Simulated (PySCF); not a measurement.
CH₂AlF₃O (SMILES [OH][AlH][C](F)(F)F), singlet, at the geometry of the source list.

The PySCF input:
```python
from pyscf import gto, scf, dft

mol = gto.Mole()
mol.atom = '''
    Al   -0.38110000    0.49170000    0.64370000
    C     0.20390000   -1.01940000   -0.60290000
    F    -1.11680000   -1.44940000   -0.63120000
    F     0.94660000   -2.13390000   -0.58450000
    F     0.40410000   -0.47000000   -1.83460000
    H    -1.78970000    0.26530000    1.13190000
    O     0.59970000    1.77130000    0.86990000
    H     1.13330000    2.54430000    1.00780000
'''
mol.basis = 'cc-pv(d+d)z'
mol.verbose = 4
mol.max_memory = 1800
mol.build()

mf = dft.RKS(mol)
mf.xc = 'pbe'
mf = mf.density_fit(auxbasis='def2-universal-jkfit')
mf.kernel()
```

Problem. What Mulliken (on the basis functions themselves) charges in atom order does PySCF with DF-PBE/cc-pV(D+d)Z give?

Solution. Al1 0.48, C2 0.27, F3 -0.16, F4 -0.12, F5 -0.15, H6 -0.09, O7 -0.36, H8 0.13

Problem. Predict the nuclear repulsion energy from DF-PBE/cc-pV(D+d)Z.

Solution. 303.5681 Eh

Problem. Give the total energy at the level DF-PBE/cc-pV(D+d)Z.

Solution. -1311.985561 Ry

Problem. What number of basis functions does DF-PBE/cc-pV(D+d)Z give?

Solution. 103
